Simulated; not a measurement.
Consider the ligand exchange at a Ge–N bond: `C/C=[N]\[GeH3]` + `CCO` → `CC[O][GeH3]` + `CC=N`.

Isolated molecules relaxed with PBE0-D4/def2-TZVP; ΔE leaves out vibrations. CCSD(T)/CBS adds triple-zeta CCSD(T) − MP2 to the extrapolated MP2 energy (def2 sets, frozen cores). For Ge outer-core shells are correlated without core-valence functions, which leaves a few kJ/mol of doubt a bond. Scalar relativity is left out up to krypton. Each species was taken in one conformer, which may not be the lowest.

```tsv
species	MP2/def2-TZVPP energy (Eh)
`C/C=[N]\[GeH3]`	-2210.45796
`CCO`	-154.74878
`CC[O][GeH3]`	-2231.54652
`CC=N`	-133.67256
```

Work out ΔE.

ΔE = (-2231.54652) + (-133.67256) − (-2210.45796) − (-154.74878) = -0.01234 Eh = -32.4 kJ/mol. CCSD(T)/CBS gives -31.4 kJ/mol.

Largest T1 diagnostic among the species: 0.013.

In def2-TZVPP, CCSD(T) changes the Hartree–Fock value by +7.6 kJ/mol (the triples alone add +1.3 kJ/mol) and MP2 changes it by +9.2 kJ/mol.

Wall-clock times of runs on species here (8 to 12 atoms): PBE0-D4/def2-TZVPP single point (4 runs), 1.1 to 3.3 s each; CCSD(T)/def2-TZVPP single point (4 runs), 12 s to 4.1 min each. They ran on 2 to 4 threads of Arm Neoverse V1 (where recorded). Some hosts were shared with other jobs. The program was a development build.
